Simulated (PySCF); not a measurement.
Structure from 2D NMR

Compound of formula C₅H₉BO₂S. Correlations simulated from computed shifts and the bond graph:

HSQC (one-bond C–H):
```
  δH    δC
4.85  88.9
4.24  66.1
4.11  66.1
3.18  42.3
2.23  41.5
1.64  41.5
```

COSY cross peaks (H two or three bonds apart, from the bond graph; peaks can be absent where the dihedral angle is near 90°):
```
  δH    δH
4.85  2.23
4.85  1.64
4.24  4.11
4.24  2.23
4.24  1.64
4.11  2.23
4.11  1.64
2.23  1.64
```

HMBC (two and three bonds, from the bond graph):
```
  δH                       δC
4.85  272.7, 66.1, 42.3, 41.5
4.36               88.9, 66.1
4.24               88.9, 41.5
4.11               88.9, 41.5
3.18              272.7, 88.9
2.23        272.7, 88.9, 66.1
1.64        272.7, 88.9, 66.1
```

Carbons without hydrogens: δ 272.7.

Computed data (PySCF): shielding tensors at PBE/pcSseg-1 (GIAO), coordinates at the PBE0-D3(BJ)/def2-SVP level. Rapidly exchanging positions averaged, no relativistic terms, one computed conformer, gas phase.

Referencing at the same level of theory: $^{1}$H (σref 31.20) and $^{13}$C (σref 180.03) against TMS.

Exchangeable hydrogens are left out of these lists.

Assemble the structure.

## Answers

SMILES B1OCC[C@@H](C(C)=S)O1.

Numbering as in the mapped SMILES `[CH3:1][C:2](=[S:3])[C@@H:4]1[CH2:5][CH2:6][O:7][BH:8][O:9]1`; H(Xn) means a hydrogen on atom n. Ha(C5), Ha(C6) are cis to C2 on the ring; Hb(C5), Hb(C6) are trans to C2 on the ring.

1. δC 272.7 is C2, a thiocarbonyl carbon.
2. δC 88.9 is C4, an sp3 CH bonded to O (δH 4.85).
3. δC 66.1 is C6, an sp3 CH2 bonded to O (δH 4.11, 4.24).
4. δC 42.3 is C1, a methyl carbon (δH 3.18).
5. δC 41.5 is C5, an sp3 CH2 in a ring (δH 1.64, 2.23).
6. HMBC from δH 4.85 reaches the proton-free carbon C2.
7. HMBC from δH 3.18 reaches the proton-free carbon C2.
8. HMBC from δH 2.23 reaches the proton-free carbon C2.
9. HMBC from δH 1.64 reaches the proton-free carbon C2.
10. COSY links 4.85–2.23, 4.85–1.64, 4.24–4.11, 4.24–2.23, 4.24–1.64, 4.11–2.23.

The data come from this structure; uniqueness wasn't tested.

Hydrogens on boron are broadened and split by $^{11}$B (spin 3/2, 80 %) and 10B (spin 3). Shifts are as computed. Against solution values, carbons near 30 ppm lie about +2 ppm off and those near 130 ppm about +2 ppm. Of 1211 compounds with measured shifts, 218 miss one by over three times the rms of a fit or turn the order of signals round; such compounds aren't used in these exercises.

The PBE/pcSseg-1 NMR shielding run behind this (18 atoms in its input) took 82 s of wall time on one thread of Arm Neoverse N1, with a peak memory of 0.77 GiB. The host was shared with other jobs, which can slow a run.
